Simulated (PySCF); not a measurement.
A side-by-side comparison of computed properties.

First species: W(C(NH2)Me)(CO)5, C7H5NO5W (singlet state).
SMILES: `C[C-](=[NH2+])->[W](<-[C-]#[O+])(<-[C-]#[O+])(<-[C-]#[O+])(<-[C-]#[O+])<-[C-]#[O+]`

Second species: InEt2(tBu), C₈H₁₉In.
Bonds: In1–C2, In1–C9, In1–C16, C2–C3, C9–C10, C16–C17, C16–C18, C16–C19. Hydrogens: H4, H5 on C2; H6, H7, H8 on C3; H11, H12 on C9; H13, H14, H15 on C10; H20, H21, H22 on C17; H23, H24, H25 on C18; H26, H27, H28 on C19.

Levels: CAM-B3LYP/def2-SVPD for HOMO energy, LUMO energy, HOMO–LUMO gap and static isotropic polarisability; TDDFT CAM-B3LYP/def2-SVPD for lowest singlet excitation; TDA CAM-B3LYP/def2-SVPD for lowest triplet excitation (Tamm–Dancoff). Geometries: PBE0-D3(BJ)/def2-SVP. All species are isolated and taken at one optimised geometry (atoms past krypton carry core potentials, spin–orbit coupling is left out); the electronic structure was computed with PySCF and density fitting.

(1) Which has the higher S1 energy?

(2) Which has the higher HOMO–LUMO gap?

(3) Which of the two has the higher T1 energy, and by how much?

(4) Which of the two has the higher LUMO energy, and by how much?

(5) Which of the two has the higher static isotropic polarisability, and by how much?

(6) Which of the two has the higher HOMO energy, and by how much?

## Answers

(1) The second: 3.89 eV against 3.13 eV, a difference of 0.76 eV.

(2) The second: 7.12 eV against 6.50 eV, a difference of 0.62 eV.

(3) The second: 3.67 eV against 2.86 eV, a difference of 0.81 eV.

(4) The second: -0.16 eV against -0.66 eV, a difference of 0.50 eV.

(5) The first: 169.2 au against 139.4 au, a difference of 29.8 au.

(6) The first: -7.16 eV against -7.28 eV, a difference of 0.12 eV.

On the first: In wavenumbers S1 is 25200 cm⁻¹ (1 eV = 8065.54 cm⁻¹). 1 of the 10 computed singlets lies in the visible range (750 to 380 nm, 1.65 to 3.26 eV), with an oscillator strength of 0.000. Atoms past krypton carry effective core potentials; spin–orbit coupling is left out.

On the second: No computed singlet falls in the visible range (750 to 380 nm, 1.65 to 3.26 eV); S1 lies 0.63 eV above its blue end. The principal polarisabilities are 112.2, 142.1 and 163.9 au; their mean is the isotropic value. Atoms past krypton carry effective core potentials; spin–orbit coupling is left out.

Cost: of two timed runs behind this (TDDFT CAM-B3LYP/def2-SVPD; inputs of 19 to 28 atoms), the shorter took 1.8 min of wall time and the longer 2.3 min, on 2 threads of Intel Xeon 6975P-C or Intel Xeon Platinum 8259CL. The hosts were shared, so the times are rough.
